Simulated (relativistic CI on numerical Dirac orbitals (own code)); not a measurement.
# Calculated levels, Es LXXIX

These numbers are calculated, not measured: Dirac-Coulomb-Breit CI, orbitals from a KLI potential per configuration, model QED, unscaled Slater integrals (own radial code, finite nucleus).

Configurations in the expansion (outside the closed core [Ne]): 3s²3p⁶3d³, 3s²3p⁵3d⁴, 3s3p⁶3d⁴, 3s²3p⁶3d²4s, 3s²3p⁶3d²4p, 3s²3p⁶3d²4d, 3s²3p⁵3d³4s, 3s²3p⁶3d²4f, 3s²3p⁵3d³4p, 3s²3p⁶3d4s4p, 3s3p⁶3d³4s, 3p⁶3d⁵, 3p⁵3d⁶, 3p⁵3d⁵4s, 3s²3p⁶3d4s², 3s²3p⁶4s²4p, 3s²3p⁶4s²4d, 3s²3p⁶3d4s4d, 3s²3p⁶4s4p4d, 3s²3p⁶4s4d², 3s²3p⁵3d4s²4d. Double excitations out of closed p, d and f shells are left out; levels of such configurations are missing from the list, as are those of other unlisted configurations, and high levels can miss mixing partners. These lack a partner that the ground configuration has and come out too high: 3s²3p⁵3d³4p.

The lowest level is 3s²3p⁶3d³ ²D3/2, with 44 % of that term; Hund's rules for 3s²3p⁶3d³ give ⁴F with J = 3/2, of which the calculation keeps J, while another term leads.

| No. | Configuration | Term | J | E (eV) | % | Landé g |
| --- | --- | --- | --- | --- | --- | --- |
| 1 | 3s²3p⁶3d³ | ²D | 3/2 | 0.000 | 44 | 0.751 |
| 2 | 3s²3p⁶3d³ | ⁴F | 5/2 | 275.756 | 77 | 1.048 |
| 3 | 3s²3p⁶3d³ | ⁴P | 3/2 | 284.578 | 38 | 1.132 |
| 4 | 3s²3p⁶3d³ | ²H | 9/2 | 287.600 | 51 | 1.005 |
| 5 | 3s²3p⁶3d³ | ²G | 7/2 | 289.978 | 51 | 1.013 |
| 6 | 3s²3p⁶3d³ | ⁴P | 1/2 | 292.555 | 55 | 1.744 |
| 7 | 3s²3p⁶3d³ | ²D | 5/2 | 330.288 | 54 | 1.178 |
| 8 | 3p⁵3d⁴(1S) | ²P° | 3/2 | 427.021 | 20 | 1.348 |
| 9 | 3s²3p⁶3d³ | ⁴F | 7/2 | 563.395 | 74 | 1.127 |
| 10 | 3s²3p⁶3d³ | ⁴F | 9/2 | 569.890 | 47 | 1.112 |
| 11 | 3s²3p⁶3d³ | ⁴P | 3/2 | 579.698 | 40 | 1.071 |
| 12 | 3s²3p⁶3d³ | ²H | 11/2 | 582.133 | 100 | 1.067 |
| 13 | 3s²3p⁶3d³ | ²P | 1/2 | 583.928 | 55 | 1.549 |
| 14 | 3s²3p⁶3d³ | ⁴P | 5/2 | 584.223 | 46 | 1.321 |
| 15 | 3s²3p⁶3d³ | ²F | 7/2 | 597.460 | 73 | 1.059 |
| 16 | 3s²3p⁶3d³ | ²F | 5/2 | 600.053 | 49 | 1.058 |
| 17 | 3s²3p⁶3d³ | ²D | 3/2 | 632.134 | 86 | 0.829 |
| 18 | 3p⁵3d⁴(3P) | ⁴D° | 5/2 | 693.190 | 30 | 1.429 |
| 19 | 3p⁵3d⁴(5D) | ⁴P° | 1/2 | 704.476 | 27 | 1.673 |
| 20 | 3p⁵3d⁴(3P) | ²D° | 3/2 | 705.467 | 25 | 1.299 |
| 21 | 3p⁵3d⁴(3F) | ⁴F° | 9/2 | 706.839 | 26 | 1.151 |
| 22 | 3p⁵3d⁴(3F) | ²F° | 7/2 | 708.084 | 27 | 1.157 |
| 23 | 3p⁵3d⁴(1G) | ²H° | 11/2 | 710.382 | 31 | 1.115 |
| 24 | 3s²3p⁵3d⁴ | ²F° | 7/2 | 717.339 | 21 | 1.117 |
| 25 | 3p⁵3d⁴(3F) | ²F° | 5/2 | 725.890 | 24 | 1.043 |
| 26 | 3p⁵3d⁴(3F) | ⁴D° | 3/2 | 733.857 | 21 | 1.331 |
| 27 | 3p⁵3d⁴(3F) | ²G° | 9/2 | 736.610 | 33 | 1.097 |
| 28 | 3p⁵3d⁴(3F) | ⁴D° | 5/2 | 737.136 | 24 | 1.221 |
| 29 | 3p⁵3d⁴(1F) | ²F° | 7/2 | 743.554 | 25 | 1.115 |
| 30 | 3p⁵3d⁴(5D) | ⁴D° | 1/2 | 769.152 | 41 | 0.543 |
| 31 | 3p⁵3d⁴(1G) | ²F° | 5/2 | 774.866 | 41 | 0.868 |
| 32 | 3p⁵3d⁴(1F) | ²D° | 3/2 | 784.332 | 40 | 0.824 |
| 33 | 3s²3p⁶3d³ | ²G | 9/2 | 859.199 | 46 | 1.166 |
| 34 | 3s²3p⁶3d³ | ²P | 3/2 | 881.020 | 46 | 1.163 |
| 35 | 3s²3p⁶3d³ | ²D | 5/2 | 895.734 | 56 | 1.166 |
| 36 | 3p⁵3d⁴(5D) | ⁶D° | 7/2 | 973.545 | 29 | 1.366 |
| 37 | 3p⁵3d⁴(5D) | ⁶D° | 9/2 | 974.469 | 26 | 1.229 |
| 38 | 3p⁵3d⁴(3F) | ⁴G° | 11/2 | 981.894 | 33 | 1.179 |
| 39 | 3p⁵3d⁴(5D) | ⁴P° | 1/2 | 983.092 | 32 | 1.569 |
| 40 | 3p⁵3d⁴(5D) | ⁴F° | 3/2 | 983.963 | 23 | 1.336 |
| 41 | 3p⁵3d⁴(3H) | ⁴I° | 13/2 | 986.668 | 45 | 1.131 |
| 42 | 3p⁵3d⁴(5D) | ⁶P° | 5/2 | 987.244 | 24 | 1.348 |
| 43 | 3p⁵3d⁴(1I) | ²K° | 15/2 | 989.118 | 57 | 1.100 |
| 44 | 3p⁵3d⁴(3G) | ⁴G° | 11/2 | 991.849 | 31 | 1.124 |
| 45 | 3s²3p⁵3d⁴ | ⁴F° | 7/2 | 992.268 | 21 | 1.056 |

Energies count from the lowest computed level; ° marks odd parity. Percentages are summed over parent terms; the parents shown are those of the largest component, closed shells are left out there.

The mean weight of the leading LS term, summed over parents, in these 45 levels is 41 %, and that of the leading jj configuration (from the same eigenvectors) 99 %, so jj coupling describes them better and the LS labels are nominal.

At this charge energies of transitions that change n are usually good to better than 1 %, and those within a shell (Δn = 0) to a few per cent.

LS names give the leading component of a level, which can be under half, so a name can repeat, a term be missing and a line seem to break the LS rules.

Timing: the calculation behind this took 1.1 s of wall time on one thread of Intel Xeon 6975P-C (Granite Rapids). The host was shared with other jobs, which can slow a run.
